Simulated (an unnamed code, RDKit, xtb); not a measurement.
Molecule: 1,1,2,2,3,3,4-heptafluorocyclopentane, C5H3F7, charge 0, multiplicity 1. SMILES: FC1(C(C(CC1F)(F)F)(F)F)F

Atoms: F1, C2, C3, C4, F5, F6, C7, F8, F9, C10, F11, F12, H13, H14, H15. Bonds: F1-C2, C2-C3, C2-C10, C2-H13, C3-C4, C3-H14, C3-H15, C4-F5, C4-F6, C4-C7, C7-F8, C7-F9, C7-C10, C10-F11, C10-F12.

Optimised bond lengths (Å) and angles (degrees) at several levels: GFN-FF with xtb; UFF with RDKit; GFN1-xTB with xtb; GFN2-xTB with xtb; B3LYP-D3(BJ)/def2-TZVP with the unnamed code.

```csv
coordinate,GFN-FF,UFF,GFN1-xTB,GFN2-xTB,B3LYP-D3(BJ)/def2-TZVP
F1-C2,1.331,1.386,1.357,1.360,1.375
C2-C3,1.532,1.531,1.534,1.534,1.535
C2-C10,1.542,1.526,1.544,1.544,1.533
C2-H13,1.103,1.113,1.097,1.097,1.091
C3-H14,1.094,1.112,1.092,1.093,1.089
C3-H15,1.094,1.112,1.090,1.089,1.087
C4-F5,1.339,1.385,1.341,1.349,1.354
C4-F6,1.339,1.386,1.342,1.349,1.356
F1-C2-C3,111.5,111.0,110.0,111.2,111.9
F1-C2-C10,110.4,111.1,110.4,111.5,111.4
F1-C2-H13,107.8,108.9,107.6,107.3,108.1
C3-C2-C10,106.6,106.5,106.0,104.7,104.6
C3-C2-H13,112.1,109.5,113.3,113.5,112.4
```
